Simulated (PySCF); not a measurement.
**Curvature of the energy in the electron number along group 16, charge +1**

Calculated with PySCF 2.14, in aug-cc-pVTZ-DK, spin-free X2C, aug-cc-pV(T+d)Z, non-relativistic, aug-cc-pVTZ-DK3, spin-free X2C, aug-cc-pVTZ-PP with ECP60MDF, ECP: one orbital is emptied in steps, and each cell gives the departure of E from the straight line at half an electron, in eV (from a cubic fit). The exact functional gives zero.

```json
{"species": "O⁺", "orbital": "2p alpha", "LDA": "-2.32", "PBE": "-2.24", "r2SCAN": "-2.01", "PBE0": "-1.58", "BHandHLYP": "-0.93", "LC-wPBE": "-0.91", "wB97X": "-0.93", "UHF": "0.38"}
{"species": "S⁺", "orbital": "3p alpha", "LDA": "-1.39", "PBE": "-1.35", "r2SCAN": "-1.23", "PBE0": "-0.97", "BHandHLYP": "-0.60", "LC-wPBE": "-0.24", "wB97X": "-0.33", "UHF": "0.18"}
{"species": "Se⁺", "orbital": "4p alpha", "LDA": "-1.27", "PBE": "-1.23", "r2SCAN": "-1.15", "PBE0": "-0.88", "BHandHLYP": "-0.57", "LC-wPBE": "-0.17", "wB97X": "-0.26", "UHF": "0.14"}
{"species": "Te⁺", "orbital": "5p alpha", "LDA": "-1.09", "PBE": "-1.06", "r2SCAN": "-0.98", "PBE0": "-0.76", "BHandHLYP": "-0.50", "LC-wPBE": "-0.09", "wB97X": "-0.17", "UHF": "0.12"}
{"species": "Po⁺", "orbital": "6p alpha", "LDA": "-1.04", "PBE": "-1.01", "r2SCAN": "-0.94", "PBE0": "-0.73", "BHandHLYP": "-0.48", "LC-wPBE": "-0.07", "wB97X": "-0.15", "UHF": "0.10"}
```

Q: How does the mean departure depend on the functional?

A: LDA -1.42 eV; PBE -1.38 eV; r2SCAN -1.26 eV; PBE0 -0.99 eV; BHandHLYP -0.62 eV; LC-wPBE -0.30 eV; wB97X -0.37 eV; UHF 0.18 eV. Semilocal functionals are convex (delocalisation error), Hartree-Fock is concave or straight, and exact exchange removes curvature roughly in proportion to its share, so among the functionals the range-separated hybrids usually come closest to zero.

No spin-orbit coupling is included.

Cost: 32 of the runs behind this (PySCF) took 0.16 to 24 s of wall time each (median 2.8 s), on one thread of various Arm Neoverse and Intel Xeon processors. The hosts were shared with other jobs, which can slow a run.
